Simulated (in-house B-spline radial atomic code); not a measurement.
Successive ionisation energies of meitnerium; each step leads to the configuration of the next row (after the last: [Kr] 4d10 4f14 5s2 5p1/2(2) 5p3/2(1)). Dirac energy differences include first-order Breit, QED and recoil terms. NIST's values go from ground level to ground level; the uncertainty of those that are theory runs from under 0.1 % in few-electron ions to several per cent in heavy many-electron ones. Computed with a radial B-spline atomic code at the basis-set limit: Dirac-Hartree-Fock, jj configuration that fills j = l - 1/2 first, finite nuclei.

For ions that NIST doesn't list, the configuration is carried over from the isoelectronic series.

A number in brackets counts the electrons of a j subshell.

| ion | configuration | ionisation energy (eV) | tabulated value (eV) | tabulated kind | computed minus tabulated (eV) | highest orbital | largest mean radius (bohr) |
| --- | --- | --- | --- | --- | --- | --- | --- |
| Mt29+ | [Xe] 4f14 5d10 5f5/2(1) 6s1 | 758.5 | - | - | - | 6s1/2 | 0.82491 |
| Mt30+ | [Xe] 4f14 5d10 5f5/2(1) | 806.5 | - | - | - | 5f5/2 | 0.61339 |
| Mt31+ | [Xe] 4f14 5d10 | 1034.6 | 1035 | tabulated theory | -0.4 | 5d5/2 | 0.57688 |
| Mt32+ | [Xe] 4f14 5d3/2(4) 5d5/2(5) | 1073.7 | 1072 | tabulated theory | 1.7 | 5d5/2 | 0.57279 |
| Mt33+ | [Xe] 4f14 5d3/2(4) 5d5/2(4) | 1113.2 | 1112 | tabulated theory | 1.2 | 5d5/2 | 0.56912 |
| Mt34+ | [Xe] 4f14 5d3/2(4) 5d5/2(3) | 1153.1 | 1154 | tabulated theory | -0.9 | 5d5/2 | 0.56552 |
| Mt35+ | [Xe] 4f14 5d3/2(4) 5d5/2(2) | ? | ? | tabulated theory | ? | ? | ? |
| Mt36+ | [Xe] 4f14 5d3/2(4) 5d5/2(1) | 1233.9 | 1234 | tabulated theory | -0.1 | 5d5/2 | 0.55848 |
| Mt37+ | [Xe] 4f14 5d3/2(4) | 1310.8 | 1311 | tabulated theory | -0.2 | 5d3/2 | 0.53896 |
| Mt38+ | [Xe] 4f14 5d3/2(3) | ? | ? | tabulated theory | ? | ? | ? |
| Mt39+ | [Xe] 4f14 5d3/2(2) | 1395.7 | 1397 | tabulated theory | -1.3 | 5d3/2 | 0.53216 |
| Mt40+ | [Xe] 4f14 5d3/2(1) | 1438.8 | 1439 | tabulated theory | -0.2 | 5d3/2 | 0.52902 |
| Mt41+ | [Xe] 4f14 | 1640.3 | - | - | - | 5p3/2 | 0.5159 |
| Mt42+ | [Kr] 4d10 4f14 5s2 5p1/2(2) 5p3/2(3) | ? | - | - | - | ? | ? |
| Mt43+ | [Kr] 4d10 4f14 5s2 5p1/2(2) 5p3/2(2) | 1729.6 | - | - | - | 5p3/2 | 0.51074 |

Q: Fill in the row of Mt35+.

A: ionisation energy (eV): 1193.3; tabulated value (eV): 1195; computed minus tabulated (eV): -1.7; highest orbital: 5d5/2; largest mean radius (bohr): 0.56197.

Q: Fill in the row of Mt38+.

A: ionisation energy (eV): 1353.1; tabulated value (eV): 1352; computed minus tabulated (eV): 1.1; highest orbital: 5d3/2; largest mean radius (bohr): 0.53536.

Q: Fill in the row of Mt42+.

A: ionisation energy (eV): 1684.8; highest orbital: 5p3/2; largest mean radius (bohr): 0.51315.

Time and hardware: 16 timed runs behind this took 0.66 to 1.2 s of wall time each (median 1 s), on one thread (processor not recorded).
